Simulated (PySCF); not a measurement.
C2H6N, doublet, geometry from GFN2-xTB; HF/def2-SV(P) run with PySCF.

A correct input:

The PySCF input:
```python
from pyscf import gto, scf

mol = gto.Mole()
mol.atom = '''
C 
N  1 1.402384
C  2 1.402384 1 118.161112
H  1 1.100637 2 114.952113 3 1.876211
H  1 1.097193 4 109.425622 2 -122.657185
H  1 1.097879 5 105.352397 4 117.279905
H  3 1.100637 2 114.952113 1 -1.876212
H  3 1.097193 7 109.425621 2 122.657185
H  3 1.097879 8 105.352397 7 -117.279904
'''
mol.basis = 'def2-sv(p)'
mol.charge = 0
mol.spin = 1
mol.verbose = 4
mol.build()

mf = scf.UHF(mol)
mf.kernel()
```

It converges to -133.50706 Eh.

Edit:
```diff
-mf = scf.UHF(mol)
+mf = scf.RHF(mol)
 mf.kernel()
```

**Question.** What does the program do after this edit?

**Answer.** A restricted method was typed for an open shell. The run ends without an error, but with the result of another method (restricted open-shell): -133.50176 Eh against -133.50706 Eh for the correct input (3.32 kcal/mol). Signs: <S^2> 0.75 in place of 0.76.

Edit:
```diff
 mol.basis = 'def2-sv(p)'
-mol.charge = 0
+mol.charge = 1
 mol.spin = 1
```

**Question.** What happens when this is run?

**Answer.** The charge was typed as 1. The program stops before any SCF cycle: `RuntimeError: Electron number 24 and spin 1 are not consistent`.

Edit:
```diff
 mol.charge = 0
-mol.spin = 1
+mol.spin = 2
 mol.build()
```

**Question.** What does the program do after this edit?

**Answer.** spin was given the multiplicity 2S+1, but PySCF reads 2S. The program stops before any SCF cycle: `RuntimeError: Electron number 25 and spin 2 are not consistent`.

Edit:
```diff
 '''
-mol.basis = 'def2-sv(p)'
+mol.basis = 'deff2-sv(p)'
 mol.charge = 0
```

**Question.** What happens when this is run?

**Answer.** The basis name is misspelt as deff2-sv(p). The program stops before any SCF cycle: `pyscf.lib.exceptions.BasisNotFoundError: deff2-sv(p)`.
